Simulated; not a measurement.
Results of a calculation; reference values are marked as such.
All-electron atom: Rn II in [Xe] 4f14 5d9 6s2 6p6 (not the ground configuration). Code: a radial shooting solver on a logarithmic mesh with Libxc functionals. Model: Dirac Kohn-Sham, PBE, spin-unpolarised, spherical densities, finite nucleus; open shells are shared between the two j in proportion to 2j + 1; Fermi nuclear charge, rms radius 5.6915 fm.

Spin-orbit splittings of the eigenvalues, e(l+1/2) - e(l-1/2), with zeta = 2 splitting/(2l+1) and mean radii in bohr:

2p: occ. 6; splitting (eV) 2750; zeta (eV) 1834; <r> j=l-1/2 0.05103; <r> j=l+1/2 0.06045
3p: occ. 6; splitting (eV) 622.1; zeta (eV) 414.7; <r> j=l-1/2 0.1532; <r> j=l+1/2 0.1703
3d: occ. 10; splitting (eV) 130.3; zeta (eV) 52.10; <r> j=l-1/2 0.1475; <r> j=l+1/2 0.1526
4p: occ. 6; splitting (eV) 156.4; zeta (eV) 104.3; <r> j=l-1/2 0.3563; <r> j=l+1/2 0.3915
4d: occ. 10; splitting (eV) 29.14; zeta (eV) 11.66; <r> j=l-1/2 0.3923; <r> j=l+1/2 0.4033
4f: occ. 14; splitting (eV) 7.048; zeta (eV) 2.014; <r> j=l-1/2 0.4041; <r> j=l+1/2 0.4099
5p: occ. 6; splitting (eV) 33.05; zeta (eV) 22.03; <r> j=l-1/2 0.8083; <r> j=l+1/2 0.8904
5d: occ. 9; splitting (eV) 4.581; zeta (eV) 1.832; <r> j=l-1/2 1.042; <r> j=l+1/2 1.074
6p: occ. 6; splitting (eV) 4.358; zeta (eV) 2.905; <r> j=l-1/2 2.082; <r> j=l+1/2 2.353

Run time: the calculation behind this took 0.16 s of wall time on one thread (processor not recorded).
